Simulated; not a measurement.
No97+, configuration [He] 2s2 2p1.

Calculated with a radial shooting solver on a logarithmic mesh with Libxc functionals: Dirac Kohn-Sham, exchange-only PBE, spin-unpolarised, spherical densities, finite nucleus; open shells fill j = l - 1/2 first; Fermi nuclear charge, rms radius 5.9 fm (estimated from 0.836 A^(1/3) + 0.57 fm).

Energy parts (hartree):
total: -16995.8646
kinetic: 25503.2088
electron-nucleus: -42816.6294
Hartree: 451.8652
exchange: -134.3092

Orbitals (lengths in bohr, moments of r in powers of bohr):
orbital  occ.  eigenvalue (hartree)      <r^2>       <r^4>
1s1/2       2             -6012.661  0.0001917   1.091e-07
2s1/2       2             -1523.376   0.002624  0.00001238
2p1/2       1             -1508.397   0.001728   6.568e-06
2p3/2       0             -1250.258   0.002751  0.00001460

The highest occupied level is 2p1/2 at -41046 eV. Summed over all electrons, <r^2> = 0.007359 bohr^2, which gives a Langevin (diamagnetic) susceptibility term of -0.00583 x 10^-6 cm^3/mol.

Cost: the calculation behind this needed 0.03 s of wall time on one thread (processor not recorded).
